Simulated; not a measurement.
Bond length: PBE against PBE0 for 8 species with Si–H bonds (Å; each level at its own relaxed geometries; where no basis is named, def2-TZVP; DFT functionals carry a dispersion term only where D3 is named).

| species | quantity | PBE | PBE0 | PBE − PBE0 |
|---|---|---|---|---|
| C2H7ClSi (SMILES C[C@@H]([SiH3])Cl), singlet | mean Si–H bond | 1.495 | 1.486 | +0.009 |
| C2H9FSi2 (SMILES FC[SiH2]C[SiH3]), singlet | mean Si–H bond | 1.497 | 1.488 | +0.009 |
| CH10Si4 (SMILES [SiH3][Si@@H]1C[SiH2][SiH2]1), singlet | mean Si–H bond | 1.499 | 1.489 | +0.010 |
| F3H5Si3 (SMILES F[SiH](F)[Si@H](F)[SiH3]), singlet | mean Si–H bond | 1.496 | 1.486 | +0.010 |
| CH6Cl2Si2 (SMILES ClC[SiH2][SiH2]Cl), singlet | mean Si–H bond | 1.496 | 1.486 | +0.010 |
| H4S2Si2 (SMILES [SiH2]1[SiH2]SS1), singlet | mean Si–H bond | 1.498 | 1.487 | +0.011 |
| F2H2Si2, F[Si](F)=[SiH2] (Cs), singlet | mean Si–H bond | 1.522 | 1.510 | +0.012 |
| ClH3Si3, Cl[SiH]1[SiH]=[SiH]1 (Cs), singlet | mean Si–H bond | 1.500 | 1.488 | +0.013 |

Over these rows PBE lies above PBE0 in 8 and below it in 0. Mean signed difference +0.010 Å (median +0.010), mean absolute 0.010 Å. Range: +0.009 (C2H7ClSi (SMILES C[C@@H]([SiH3])Cl), singlet) to +0.013 (ClH3Si3, Cl[SiH]1[SiH]=[SiH]1 (Cs), singlet); nearest: C2H7ClSi (SMILES C[C@@H]([SiH3])Cl), singlet; C2H9FSi2 (SMILES FC[SiH2]C[SiH3]), singlet.

PBE0 is itself an approximate functional, so these are differences between two approximations. How the rows were picked: each rests on the lowest structure that PBE0 found for a species, here main-group singlets alone whose bonds of this kind lie within 0.06 Å of each other, and only if it has the bonds drawn (isomer and cluster sets apart). 154 such values of this class stand on points that pass the checks (modes over 15 cm⁻¹, clear bonding, no singlet with degenerate open orbitals and, where defined, T1 under 0.022 for singlets or 0.03 for open shells and <S²> within 0.1 of the pure value); species with a large T1 in CCSD(T) are not taken. For 148 of them PBE reaches like points (same bonds, angles within 12°, torsions within 30°, angle sums at three-coordinate atoms within 8°) that pass too; the other 6 are left out, so the spread may be understated. These 8, one a species, are a random draw from those not tabulated elsewhere. Differences are taken before rounding.
